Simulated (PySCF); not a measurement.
Gas-phase acidity (ΔG): calculation against experiment

Energies: ωB97X-D3(BJ)/ma-def2-TZVP (PySCF, density fitting, integration grid level 2) on PBE0-D3(BJ)/ma-def2-SVP structures. ωB97X-D3(BJ) is ωB97X-V with D3(BJ) in place of VV10. Thermal corrections: GFN2-xTB frequencies, unscaled, ideal gas at 298.15 K and 1 bar, quasi-RRHO entropy. These were taken at the GFN2-xTB minima.

```csv
molecule,computed / kJ/mol,measured / kJ/mol,difference
"3-aminophenol, Nc1cccc(O)c1 (C6H7NO)",1446,1439,6
"3,3-dimethylbutyraldehyde, CC(C)(C)CC=O (C6H12O)",1498,1482,16
CC(=O)OC(C)C (C5H10O2),1545,1528,17
Cc1cccc(F)c1 (C7H7F),1564,1541,23
"4-fluorotoluene, Cc1ccc(F)cc1 (C7H7F)",1592,1558,34
```

Measured values: NIST Chemistry WebBook, evaluated or the median of agreeing entries. Evaluated proton affinities, basicities and acidities carry uncertainties of about 8 kJ/mol, some more. Mean signed difference 19.4 kJ/mol, mean absolute 19.4 kJ/mol, over these rows.

4-fluorotoluene: the gap is larger than usual, and may come from another state, site, conformer or species, from the functional or basis, or from an outlying measurement.

Q: What do calculation and experiment give for 2-trifluoromethyl-2-propanol, `CC(C)(O)C(F)(F)F` (C4H7F3O)?

A: Computed 1492 kJ/mol, measured 1479 kJ/mol.

Differences come from unrounded values, so a last digit can differ from that of the printed terms.

Time and hardware: 6 timed runs behind this (inputs of 15 to 19 atoms) took 5.3 to 17 min of wall time each (median 9.7 min), on one thread of various Arm Neoverse and Intel Xeon processors. The hosts were shared with other jobs, which can slow a run.
